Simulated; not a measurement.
# Molecular dynamics of Al24PH3

Input:

```yaml
accuracy: low
crystal:
  lattice:
    - [5.727565, 0.0, 0.0]
    - [4.295674, 7.440325, 0.0]
    - [0.0, 0.0, 22.014806]
  atoms:
    - { symbol: Al, position: [0.0, 0.0, 0.045424] }
    - { symbol: Al, position: [0.5, 0.0, 0.045424] }
    - { symbol: Al, position: [0.0, 0.3333333, 0.045424] }
    - { symbol: Al, position: [0.5, 0.3333333, 0.045424] }
    - { symbol: Al, position: [0.0, 0.6666667, 0.045424] }
    - { symbol: Al, position: [0.5, 0.6666667, 0.045424] }
    - { symbol: Al, position: [0.1666667, 0.1111111, 0.1516374] }
    - { symbol: Al, position: [0.6666667, 0.1111111, 0.1516374] }
    - { symbol: Al, position: [0.1666667, 0.4444444, 0.1516374] }
    - { symbol: Al, position: [0.6666667, 0.4444444, 0.1516374] }
    - { symbol: Al, position: [0.1666667, 0.7777778, 0.1516374] }
    - { symbol: Al, position: [0.6666667, 0.7777778, 0.1516374] }
    - { symbol: Al, position: [-0.1666667, 0.2222222, 0.2578509] }
    - { symbol: Al, position: [0.3333333, 0.2222222, 0.2578509] }
    - { symbol: Al, position: [-0.1666667, 0.5555556, 0.2578509] }
    - { symbol: Al, position: [0.3333333, 0.5555556, 0.2578509] }
    - { symbol: Al, position: [-0.1666667, 0.8888889, 0.2578509] }
    - { symbol: Al, position: [0.3333333, 0.8888889, 0.2578509] }
    - { symbol: Al, position: [0.0, 0.0, 0.3640643] }
    - { symbol: Al, position: [0.5, 0.0, 0.3640643] }
    - { symbol: Al, position: [0.0, 0.3333333, 0.3640643] }
    - { symbol: Al, position: [0.5, 0.3333333, 0.3640643] }
    - { symbol: Al, position: [0.0, 0.6666667, 0.3640643] }
    - { symbol: Al, position: [0.5, 0.6666667, 0.3640643] }
    - { symbol: P, position: [0.6480166, 0.1316069, 0.54465] }
    - { symbol: H, position: [0.7614859, -0.0579613, 0.5543253] }
    - { symbol: H, position: [0.8188929, 0.2072537, 0.5543253] }
    - { symbol: H, position: [0.363671, 0.2455283, 0.5543253] }
basis:
  ecutwfc: 420.0
kpoints:
  mp_grid: { grid: [2, 2, 1] }
hamiltonian:
  xc: pbesol
  pseudopotentials: { kind: paw, paw: { folder: soft_1 } }
scf:
  occupations: { method: fermi_dirac, width: 0.1 }
  lower_state_search: "off"
md:
  timestep: 0.5
  n_steps: 200
  ensemble: nve
  initial_velocities: zero
  seed: 103670
  initial_site_velocities:
    - { site: 24, velocity: [0.0, 0.0, -0.029179] }
    - { site: 25, velocity: [0.0, 0.0, -0.029179] }
    - { site: 26, velocity: [0.0, 0.0, -0.029179] }
    - { site: 27, velocity: [0.0, 0.0, -0.029179] }
  constraints: [{ sites: [0, 1, 2, 3, 4, 5] }]
```

Launched with:

```bash
$ dft run input.yaml --threads 1 --pin off --max-ram 3072MiB --backend cpu --events-out ev --progress --plain --runs-dir out
```

It starts from an unrelaxed structure (largest force component 1.80 eV/Å).

Output, in part (step lines):

```
md step     0: t =     0.00 fs  T =   527.5 K  F+E_penalty+E_count = -13368.53778624 eV  E_kin = 1.500030 eV  conserved = -13367.03775658 eV  (10 SCF iters)
md step     1: t =     0.50 fs  T =   529.6 K  F+E_penalty+E_count = -13368.54384924 eV  E_kin = 1.506071 eV  conserved = -13367.03777776 eV  (6 SCF iters)
md step     2: t =     1.00 fs  T =   534.2 K  F+E_penalty+E_count = -13368.55680973 eV  E_kin = 1.518975 eV  conserved = -13367.03783498 eV  (6 SCF iters)
md step     3: t =     1.50 fs  T =   540.8 K  F+E_penalty+E_count = -13368.57576073 eV  E_kin = 1.537842 eV  conserved = -13367.03791864 eV  (6 SCF iters)
md step     4: t =     2.00 fs  T =   549.1 K  F+E_penalty+E_count = -13368.59938260 eV  E_kin = 1.561369 eV  conserved = -13367.03801313 eV  (5 SCF iters)
md step     5: t =     2.50 fs  T =   558.5 K  F+E_penalty+E_count = -13368.62619331 eV  E_kin = 1.588095 eV  conserved = -13367.03809828 eV  (3 SCF iters)
md step     6: t =     3.00 fs  T =   568.5 K  F+E_penalty+E_count = -13368.65486784 eV  E_kin = 1.616716 eV  conserved = -13367.03815200 eV  (3 SCF iters)
md step     7: t =     3.50 fs  T =   579.0 K  F+E_penalty+E_count = -13368.68458335 eV  E_kin = 1.646428 eV  conserved = -13367.03815492 eV  (2 SCF iters)
[... lines left out ...]
md step   200: t =   100.00 fs  T =   323.5 K  F+E_penalty+E_count = -13367.95791862 eV  E_kin = 0.919865 eV  conserved = -13367.03805409 eV  (6 SCF iters)
```

The steps, from the saved trajectory:

```json
{"time (fs)": "0", "T (K)": "527", "potential energy less start (eV)": "0.000", "conserved less start (meV/atom)": "0.00"}
{"time (fs)": "3", "T (K)": "569", "potential energy less start (eV)": "-0.117", "conserved less start (meV/atom)": "-0.01"}
{"time (fs)": "6", "T (K)": "647", "potential energy less start (eV)": "-0.341", "conserved less start (meV/atom)": "0.01"}
{"time (fs)": "9", "T (K)": "818", "potential energy less start (eV)": "-0.827", "conserved less start (meV/atom)": "-0.04"}
{"time (fs)": "12", "T (K)": "915", "potential energy less start (eV)": "-1.103", "conserved less start (meV/atom)": "-0.06"}
{"time (fs)": "15", "T (K)": "860", "potential energy less start (eV)": "-0.946", "conserved less start (meV/atom)": "-0.04"}
{"time (fs)": "18", "T (K)": "750", "potential energy less start (eV)": "-0.633", "conserved less start (meV/atom)": "-0.05"}
{"time (fs)": "21", "T (K)": "589", "potential energy less start (eV)": "-0.174", "conserved less start (meV/atom)": "0.01"}
{"time (fs)": "24", "T (K)": "649", "potential energy less start (eV)": "-0.347", "conserved less start (meV/atom)": "-0.01"}
{"time (fs)": "27", "T (K)": "846", "potential energy less start (eV)": "-0.907", "conserved less start (meV/atom)": "-0.07"}
{"time (fs)": "30", "T (K)": "902", "potential energy less start (eV)": "-1.065", "conserved less start (meV/atom)": "-0.04"}
{"time (fs)": "33", "T (K)": "898", "potential energy less start (eV)": "-1.056", "conserved less start (meV/atom)": "-0.05"}
{"time (fs)": "36", "T (K)": "795", "potential energy less start (eV)": "-0.761", "conserved less start (meV/atom)": "-0.04"}
{"time (fs)": "39", "T (K)": "647", "potential energy less start (eV)": "-0.341", "conserved less start (meV/atom)": "0.01"}
{"time (fs)": "42", "T (K)": "610", "potential energy less start (eV)": "-0.236", "conserved less start (meV/atom)": "-0.03"}
{"time (fs)": "45", "T (K)": "568", "potential energy less start (eV)": "-0.117", "conserved less start (meV/atom)": "0.00"}
{"time (fs)": "48", "T (K)": "589", "potential energy less start (eV)": "-0.176", "conserved less start (meV/atom)": "-0.01"}
{"time (fs)": "51", "T (K)": "653", "potential energy less start (eV)": "-0.359", "conserved less start (meV/atom)": "-0.01"}
{"time (fs)": "54", "T (K)": "761", "potential energy less start (eV)": "-0.664", "conserved less start (meV/atom)": "-0.01"}
{"time (fs)": "57", "T (K)": "887", "potential energy less start (eV)": "-1.024", "conserved less start (meV/atom)": "-0.07"}
{"time (fs)": "60", "T (K)": "821", "potential energy less start (eV)": "-0.837", "conserved less start (meV/atom)": "-0.04"}
{"time (fs)": "63", "T (K)": "674", "potential energy less start (eV)": "-0.417", "conserved less start (meV/atom)": "-0.03"}
{"time (fs)": "66", "T (K)": "533", "potential energy less start (eV)": "-0.015", "conserved less start (meV/atom)": "-0.03"}
{"time (fs)": "69", "T (K)": "447", "potential energy less start (eV)": "0.230", "conserved less start (meV/atom)": "0.02"}
{"time (fs)": "72", "T (K)": "588", "potential energy less start (eV)": "-0.174", "conserved less start (meV/atom)": "-0.05"}
{"time (fs)": "75", "T (K)": "677", "potential energy less start (eV)": "-0.428", "conserved less start (meV/atom)": "-0.06"}
{"time (fs)": "78", "T (K)": "604", "potential energy less start (eV)": "-0.218", "conserved less start (meV/atom)": "-0.02"}
{"time (fs)": "81", "T (K)": "530", "potential energy less start (eV)": "-0.007", "conserved less start (meV/atom)": "-0.02"}
{"time (fs)": "84", "T (K)": "445", "potential energy less start (eV)": "0.232", "conserved less start (meV/atom)": "-0.03"}
{"time (fs)": "87", "T (K)": "342", "potential energy less start (eV)": "0.529", "conserved less start (meV/atom)": "0.00"}
{"time (fs)": "90", "T (K)": "332", "potential energy less start (eV)": "0.555", "conserved less start (meV/atom)": "-0.02"}
{"time (fs)": "93", "T (K)": "348", "potential energy less start (eV)": "0.511", "conserved less start (meV/atom)": "-0.02"}
{"time (fs)": "96", "T (K)": "331", "potential energy less start (eV)": "0.557", "conserved less start (meV/atom)": "-0.01"}
{"time (fs)": "99", "T (K)": "320", "potential energy less start (eV)": "0.588", "conserved less start (meV/atom)": "-0.01"}
```

All steps were run. The conserved energy stayed within 0.077 meV per atom of its start (net change -0.011 meV per atom), so the integration is sound. A run of 0.1 ps of so small a system gives no equilibrium averages. Limits of this set-up: coarse k mesh, slab without dipole correction, no dispersion correction for a molecule that may bind weakly, PAW files made for another functional, low accuracy level.

Mean squared displacements from the first frame to the last: Al 0.01 Å², P 6.06 Å², H 6.10 Å².

Last frame:

```xyz
28
Lattice="5.7276 0.0000 0.0000 4.2957 7.4403 0.0000 0.0000 0.0000 22.0148" Properties=species:S:1:pos:R:3
Al 0.000 0.000 1.000
Al 2.864 0.000 1.000
Al 1.432 2.480 1.000
Al 4.296 2.480 1.000
Al 2.864 4.960 1.000
Al 5.728 4.960 1.000
Al 1.422 0.812 3.355
Al 4.296 0.800 3.312
Al 2.881 3.279 3.370
Al 5.709 3.289 3.348
Al 4.278 5.753 3.386
Al 7.175 5.782 3.365
Al -0.044 1.643 5.697
Al 2.886 1.666 5.718
Al 1.439 4.153 5.691
Al 4.285 4.143 5.667
Al 2.857 6.627 5.658
Al 5.717 6.615 5.654
Al 0.125 -0.164 7.800
Al 2.704 -0.148 7.802
Al 1.423 2.424 7.987
Al 4.271 2.666 7.786
Al 2.825 4.923 8.026
Al 5.736 4.873 7.989
P 4.290 1.036 9.530
H 4.241 -0.659 9.322
H 5.870 1.547 9.940
H 2.856 1.335 10.109
```

Time of the run: 33 min on 1 thread of Arm Neoverse V1, on a shared host, peak memory 1.2 GiB.
